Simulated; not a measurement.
The numbers below are computed, except where a source is named.
Effect of the nuclear size on the radon ion Rn2+, [Hg] 6p4. Level of theory: Dirac Kohn-Sham, exchange-only LDA, spin-unpolarised, spherical densities, finite nucleus; open shells are shared between the two j in proportion to 2j + 1; Fermi nuclear charge, rms radius 5.6915 fm (a radial shooting solver on a logarithmic mesh with Libxc functionals). The rms radius is varied about that value; shifts are against it.

rms radius (fm) = 4.8719: total energy shift (eV) -54.1; density at nucleus (e/bohr^3) 4.036e+06; 1s1/2 shift (meV) -21300; 2s1/2 shift (meV) -3370; 6s1/2 shift (meV) -7.25; 6p1/2 shift (meV) 0.375; 6p3/2 shift (meV) 0.784; 7s1/2 (empty) shift (meV) -1.35
rms radius (fm) = 5.4581: total energy shift (eV) -15.8; density at nucleus (e/bohr^3) 3.821e+06; 1s1/2 shift (meV) -6240; 2s1/2 shift (meV) -987; 6s1/2 shift (meV) -2.12; 6p1/2 shift (meV) 0.110; 6p3/2 shift (meV) 0.230; 7s1/2 (empty) shift (meV) -0.397
rms radius (fm) = 5.6915: total energy shift (eV) 0; density at nucleus (e/bohr^3) 3.744e+06; 1s1/2 shift (meV) 0.000; 2s1/2 shift (meV) 0.000; 6s1/2 shift (meV) 0.000; 6p1/2 shift (meV) 0.000; 6p3/2 shift (meV) 0.000; 7s1/2 (empty) shift (meV) 0.000
rms radius (fm) = 6.2151: total energy shift (eV) 36.8; density at nucleus (e/bohr^3) 3.588e+06; 1s1/2 shift (meV) 14500; 2s1/2 shift (meV) 2290; 6s1/2 shift (meV) 4.93; 6p1/2 shift (meV) -0.254; 6p3/2 shift (meV) -0.533; 7s1/2 (empty) shift (meV) 0.920
rms radius (fm) = 6.3574: total energy shift (eV) 47.0; density at nucleus (e/bohr^3) 3.548e+06; 1s1/2 shift (meV) 18500; 2s1/2 shift (meV) 2930; 6s1/2 shift (meV) 6.30; 6p1/2 shift (meV) -0.325; 6p3/2 shift (meV) -0.682; 7s1/2 (empty) shift (meV) 1.18

Slopes of the eigenvalues against <r^2> in GHz/fm^2, as finite differences over the two radii next to the reference (eigenvalue slopes, not the field-shift constants of lines): 1s1/2 567000, 2s1/2 89700, 6s1/2 193, 6p1/2 -9.95, 6p3/2 -20.9, 7s1/2 (empty) 36.0.

Time and hardware: 5 timed runs behind this needed 0.34 to 0.36 s of wall time each (median 0.35 s), on one thread (processor not recorded).
